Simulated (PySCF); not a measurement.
Spectra and structures to be paired. Method: TDDFT wB97X-D/def2-SVPD, vertical, gas phase, core orbitals frozen in the response in PySCF 2.14.0, density-fitted response routines. Geometries: GFN2-xTB; one conformer of each isolated species. Triplets are in the Tamm–Dancoff approximation.

A. `C[Si@@H](P)C#CC(F)(F)F`
B. `CC(C)CF`
C. `C=C/C=C(\F)C(Cl)Cl`

Lowest singlet levels (six at most, fewer where fewer were computed) with oscillator strengths:

1. 134 nm (f 0.040); 133 nm (f 0.046); 129 nm (f 0.003); 128 nm (f 0.004); 127 nm (f 0.028); 124 nm (f 0.055); T1 9.09 eV
2. 238 nm (f 0.629); 209 nm (f 0.001); 188 nm (f 0.012); 187 nm (f 0.000); 180 nm (f 0.056); 179 nm (f 0.005); T1 2.97 eV
3. 210 nm (f 0.001); 203 nm (f 0.091); 202 nm (f 0.004); 187 nm (f 0.032); 179 nm (f 0.299); 176 nm (f 0.043); T1 4.90 eV

**Question.** Match each spectrum to its molecule.

**Answer.** 1 = B, 2 = C, 3 = A.
- A: S1 at 5.89 eV, HOMO→LUMO+1 (36%), HOMO-1→LUMO (19%), HOMO-2→LUMO+1 (19%); Löwdin shares by element: HOMO phosphorus 60%, carbon 15% or more, silicon 10% (atoms not listed hold the other 15%); LUMO carbon 49% or more, phosphorus 15%, silicon 15% (atoms not listed hold the other 22%); HOMO -9.57 and LUMO 0.71 eV.
- B: S1 at 9.24 eV, HOMO→LUMO (86%); Löwdin shares by element: HOMO carbon 50% or more, fluorine 24% (atoms not listed hold the other 26%); LUMO carbon 44% or more, hydrogen 8% or more (atoms not listed hold the other 48%); HOMO -11.00 and LUMO 2.39 eV.
- C: S1 at 5.22 eV, HOMO→LUMO (97%); Löwdin shares by element: HOMO carbon 76% or more (atoms not listed hold the other 24%); LUMO carbon 64% or more (atoms not listed hold the other 36%); HOMO -8.79 and LUMO -0.03 eV; point group Cs, 1 of its 6 listed states under f = 0.0005.

Cost: 3 timed runs behind this (TDDFT wB97X-D/def2-SVPD; inputs of 13 to 15 atoms) took 17 s to 2.3 min of wall time each, on one thread of Arm Neoverse V1 (where recorded). Some hosts were shared with other jobs.
